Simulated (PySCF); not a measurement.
1-butanol, C4H10O, SMILES CCCCO, singlet (GFN2-xTB optimised geometry):

```
15

C      0.269     0.372     0.000
C     -0.264    -0.366    -1.222
C      0.207     0.284    -2.519
C     -0.321    -0.445    -3.750
O      0.161     0.216    -4.901
H      1.357     0.372     0.000
H     -0.075    -0.104     0.915
H     -0.072     1.405     0.000
H     -1.357    -0.371    -1.195
H      0.072    -1.405    -1.194
H     -0.129     1.321    -2.563
H      1.297     0.287    -2.563
H     -1.422    -0.443    -3.739
H      0.019    -1.491    -3.737
H     -0.167    -0.235    -5.686
```

Calculation: PBE0/def2-TZVP (PySCF 2.14.0).

Problem. What are the frontier orbital energies and the dipole moment?

Solution. HOMO-2 -9.22 eV, HOMO-1 -8.99 eV, HOMO -7.74 eV, LUMO 1.15 eV, LUMO+1 1.36 eV; dipole moment 1.52 D.

On the same geometry PBE/def2-TZVP in PySCF 2.14.0 gives HOMO-2 -7.79 eV, HOMO-1 -7.52 eV, HOMO -6.06 eV, LUMO 0.28 eV, LUMO+1 0.54 eV; dipole moment 1.45 D.

Meta-Löwdin charges at PBE0/def2-TZVP: C1 -0.34, C2 -0.19, C3 -0.20, C4 0.01, O5 -0.55, H6 0.11, H7 0.11, H8 0.11, H9 0.10, H10 0.10, H11 0.11, H12 0.11, H13 0.09, H14 0.09, H15 0.34.
